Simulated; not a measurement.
**Competing steps**

Reactants: CH₆GaNO ([CH3][O][GaH][NH2]) (brackets give SMILES or just the links). Saddle points were found for several chosen steps; others may exist. Gas-phase electronic energies, without zero-point energy, by CCSD(T) at an estimated basis limit (MP2 extrapolated from triple and quadruple zeta, plus CCSD(T) − MP2 in triple zeta); the program, def2-TZVPP and QZVPP, frozen cores, on PBE0-D4/def2-TZVP structures. Extrapolation: Hartree–Fock as exp(−7.88 √X), correlation as X^−2.97. No counterpoise correction.

(1) Rank the steps by the energy of their saddle points, lowest first, and give each saddle's height above the lowest. (To be estimated.)
A. 1,2-elimination, to GaNH₂ ([NH][GaH]) + CH₄O ([CH3][OH]), still joined by a dative Ga–O bond (breaks or loosens Ga–O, H–N; forms H–O)
B. ring closure by C–H transfer, to CH₃GaO ([CH2]1[O][GaH]1) + NH₃, still joined by a dative Ga–N bond (breaks or loosens C–H, Ga–N; forms C–Ga, H–N)

(2) Does the lowest of these saddles lead to the lowest end structure (the products still in contact)? (A judgement: the text doesn't fix the answer.)

T1 diagnostic: at most 0.018. The filled d shells of Ga are correlated in sets not built for that, so values that involve them are less sure.

For scale, one of the runs: CCSD(T)/def2-TZVPP, 225 basis functions, launched by `dft run in.yaml --threads 4 --pin off --events-out ev --progress --plain --max-ram 9574MiB`. Hardware: 4 CPU threads of an Arm Neoverse V1, shared host. Wall time 2.4 min; peak host memory 3.8 GiB.

Answers

(1) By the calculation: A (0.000 eV), B (0.596 eV). Heights count from the lowest.

The lowest of these saddles lies at 2.267 eV relative to the reactant.

(2) The calculation gives: No: the step over a higher saddle ends lower. Relative to the reactant, the ends lie at 2.142 (GaNH₂ ([NH][GaH]) + CH₄O ([CH3][OH])); 1.503 (CH₃GaO ([CH2]1[O][GaH]1) + NH₃) eV.
